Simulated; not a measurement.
Results of a calculation; reference values are marked as such.
Species: Bk+. Configuration: [Rn] 5f9 7s1. Code: a radial shooting solver on a logarithmic mesh with Libxc functionals. Model: Dirac Kohn-Sham, PBE, spin-unpolarised, spherical densities, point nucleus; open shells fill j = l - 1/2 first.

Unscreened Slater integrals over Kohn-Sham orbitals (hartree). Large and small components are both included.

| integral | value |
|---|---|
| F0(5f7/2,5f7/2) | 0.72536 |
| F2(5f7/2,5f7/2) | 0.35057 |
| F4(5f7/2,5f7/2) | 0.22607 |
| F6(5f7/2,5f7/2) | 0.16503 |
| F0(5f7/2,7s1/2) | 0.31263 |
| G3(5f7/2,7s1/2) | 0.020690 |
| F0(5f7/2,5f5/2) | 0.73891 |
| F2(5f7/2,5f5/2) | 0.35799 |
| F4(5f7/2,5f5/2) | 0.23115 |
| G2(5f7/2,5f5/2) | 0.35747 |
| G4(5f7/2,5f5/2) | 0.23089 |
| G6(5f7/2,5f5/2) | 0.16866 |
| F0(5f7/2,6p3/2) | 0.57530 |
| F2(5f7/2,6p3/2) | 0.24944 |
| G2(5f7/2,6p3/2) | 0.16730 |
| G4(5f7/2,6p3/2) | 0.12167 |
| F0(7s1/2,7s1/2) | 0.24819 |
| F0(7s1/2,5f5/2) | 0.31377 |
| G3(7s1/2,5f5/2) | 0.018863 |
| F0(7s1/2,6p3/2) | 0.30272 |
| G1(7s1/2,6p3/2) | 0.038539 |
| F0(5f5/2,5f5/2) | 0.75308 |
| F2(5f5/2,5f5/2) | 0.36613 |
| F4(5f5/2,5f5/2) | 0.23679 |
| F0(5f5/2,6p3/2) | 0.58171 |
| F2(5f5/2,6p3/2) | 0.24792 |
| G2(5f5/2,6p3/2) | 0.16052 |
| G4(5f5/2,6p3/2) | 0.11765 |
| F0(6p3/2,6p3/2) | 0.51110 |
| F2(6p3/2,6p3/2) | 0.27800 |

Cost: the calculation behind this took 0.22 s (wall time) on one thread (processor not recorded).
